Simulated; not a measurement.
CH8InNSi (`N[CH]([SiH3])[InH2]`). The species carries charge 0 and has multiplicity 1. In: def2 effective core potential.

Z-matrix (Å, degrees):
```
C
Si 1 1.870
In 1 2.202 2 109.6
N 1 1.463 2 110.7 3 -130.0
H 1 1.098 2 105.1 3 112.6
H 2 1.490 1 109.0 3 -51.4
H 2 1.489 1 113.3 3 -173.6
H 2 1.493 1 109.4 3 66.3
H 3 1.738 1 114.3 2 -115.0
H 3 1.730 1 124.8 2 67.3
H 4 1.012 1 111.2 2 59.8
H 4 1.012 1 112.1 2 178.9
```

Problem. List the harmonic frequencies (cm⁻¹, unscaled) at PBE0-D4/def2-TZVP. (Best estimate.)

Solution. Computed: 68, 99, 134, 190, 194, 231, 334, 424, 464, 582, 629, 667, 756, 838, 921, 930, 953, 964, 1101, 1127, 1344, 1661, 1768, 1788, 2189, 2207, 2212, 3038, 3519, 3600.

Problem. Is this a minimum?

Solution. Yes, all 30 modes are real.

Problem. Give the ideal-gas thermochemistry at 298.15 K and 1 bar (rigid rotor, harmonic oscillator; point group C1, symmetry number 1).

Solution. Zero-point energy 208.9 kJ/mol; H(298) − E = 233.7 kJ/mol; entropy 382.7 J/(mol·K), of which translation 173.4, rotation 117.1, vibration 92.2; G(298) − E = 119.6 kJ/mol. Modes under 100 cm⁻¹ are hindered rotations or soft bends, so the harmonic entropy is rough.

Problem. And at 400, 500, 600, 800 and 1000 K?

Solution. 
| T (K) | H − E (kJ/mol) | S (J/mol/K) | G − E (kJ/mol) |
| --- | --- | --- | --- |
| 400 | 247.9 | 423.5 | 78.5 |
| 500 | 263.9 | 459.3 | 34.3 |
| 600 | 281.7 | 491.6 | -13.3 |
| 800 | 321.2 | 548.2 | -117.4 |
| 1000 | 364.6 | 596.6 | -232.0 |

Wall times of runs on this molecule (12 atoms): PBE0-D4/def2-TZVP relaxation, 38 s; PBE0-D4/def2-TZVP vibrational analysis, 2.8 min. They ran on 4 threads of Arm Neoverse V2. The hosts were shared with other jobs. The program was a development build.
